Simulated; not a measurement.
Computed with an electronic-structure code on PBE0-D4/def2-TZVP structures; ΔE is electronic, products minus reactants. CBS: MP2 limit from def2 TZ/QZ plus the TZ coupled-cluster correction, frozen cores. DFT in def2-TZVPP. One conformer a species, not always the lowest.

`O[B-]1(F)OC(C(F)(F)F)=CC(C(F)(F)F)=[O+]1` + `CB(Cl)O[SiH3]` → `OB(F)O[SiH3]` + `C[B-]1(Cl)OC(C(F)(F)F)=CC(C(F)(F)F)=[O+]1`  (redistribution)

Is it downhill or uphill in electronic energy at CCSD(T)/CBS, and by how much? (An estimate is asked.)

Computed: Downhill: ΔE = -21.2 kJ/mol.

What do these levels give: r2SCAN0-D4, BHLYP-D4, CAM-B3LYP-D4, B2PLYP, r2SCAN, PBE0, r2SCANh, RPA@PBE/def2-TZVPP, HF/def2-TZVPP, MP2/def2-TZVPP, HF/def2-QZVPP, MP2/CBS(def2)? (Estimate.)

Computed: r2SCAN0-D4 -15.9, BHLYP-D4 -18.2, CAM-B3LYP-D4 -17.4, B2PLYP -16.5, r2SCAN -12.3, PBE0 -13.9, r2SCANh -13.2, RPA@PBE/def2-TZVPP -20.7, HF/def2-TZVPP -16.0, MP2/def2-TZVPP -24.4, HF/def2-QZVPP -16.5, MP2/CBS(def2) -25.4 kJ/mol.

Largest T1 diagnostic among the species: 0.015.

In def2-TZVPP, CCSD(T) changes the Hartree–Fock value by −4.2 kJ/mol (the triples alone add −0.4 kJ/mol) and MP2 changes it by −8.4 kJ/mol. Leaving LDA and LC-ωPBE aside and taking each functional with its dispersion term where it has one, the values, not all of them listed here, spread over 5.8 kJ/mol, from PBE-QIDH to r2SCAN-D4. At CCSD(T), def2-SVP lies +3.1 kJ/mol from the extrapolated value and def2-TZVPP +1.0 kJ/mol.

Wall-clock times of runs on species here (9 to 20 atoms): PBE0-D4/def2-TZVPP single point (4 runs), 3.8 to 18 s each on 2 to 11 threads, plus one NVIDIA H100 GPU for 2 of the runs; PBE0-D4/def2-TZVP vibrational analysis (2 runs), 2.5 to 4.2 min each on 2 to 4 threads. The processor was AMD EPYC 7R13 (where recorded). Some hosts were shared, and the program was a development build.
